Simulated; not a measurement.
Polarisability of neutral plutonium, [Rn] 5f6 7s2, at imaginary frequency. All-electron calculation, non-relativistic Kohn-Sham, LB94 model potential, spin-polarised, spherical densities, point nucleus; open shells are filled with parallel spins first (spin-orbit coupling, left out, can overturn this in heavy ions); relativity is left out, which matters for an element this heavy. Program: a radial shooting solver on a logarithmic mesh with Libxc functionals. Response by self-consistent Sternheimer equations with the Hartree and adiabatic LDA kernel.

w (hartree)  alpha1(iw) (bohr^3)
0.00266                    198.0
0.0143                     194.5
0.0360                     177.5
0.0697                     139.1
0.118                      91.91
0.186                      54.98
0.280                      32.64
0.413                      20.19
0.605                      13.01
0.892                      8.406
1.35                       5.168
2.12                       2.888
3.59                       1.393
6.94                      0.5154
17.5                      0.1153

Static values: alpha1 = 198.1 bohr^3 (29.36 angstrom^3; uncoupled 377.2). Recommended static value: 132 bohr^3 (Schwerdtfeger and Nagle, 2023 table).

Cost: the run behind this took 2.7 s of wall time on one thread (processor not recorded).
